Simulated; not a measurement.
The numbers below are computed, except where a source is named.
Question: All-electron atom: Am in [Rn] 5f7 7s2. Code: a radial shooting solver on a logarithmic mesh with Libxc functionals. Model: scalar-relativistic Kohn-Sham, Wu-Cohen GGA, spin-unpolarised, spherical densities, point nucleus. Some entries of the table are withheld. Estimate them.

orbital,occ.,eigenvalue (eV),<r> (bohr),<1/r> (bohr^-1)
1s,2,-125651.8,0.01299,130.7
2s,2,-23783.99,0.05452,30.79
2p,6,-19508.90,0.05131,25.17
3s,2,-6065.896,0.1408,11.31
3p,6,-4889.386,(1),9.738
3d,10,-3923.921,0.1329,9.000
4s,2,-1573.595,0.3038,4.942
4p,6,-1190.121,0.3289,4.304
4d,10,-823.2760,0.3406,(2)
4f,14,-440.7539,0.3339,3.548
5s,2,-353.2324,0.6256,2.254
5p,6,-232.7597,0.7065,1.932
5d,10,-111.1379,0.8242,1.611
6s,2,-50.8622,1.385,0.9542
6p,6,-22.8794,(3),0.7399
7s,2,-3.9081,4.040,0.3085
5f,7,-2.5330,1.367,1.007
6d,0,-1.1970,3.679,0.3632
7p,0,-0.8822,6.384,0.1949

Answer: 
(1) 3p <r> (bohr): 0.1459
(2) 4d <1/r> (bohr^-1): 3.888
(3) 6p <r> (bohr): 1.746

Cost: the run behind this took 0.29 s (wall time) on one thread of Arm Neoverse N1. The host was shared, so the time is rough.
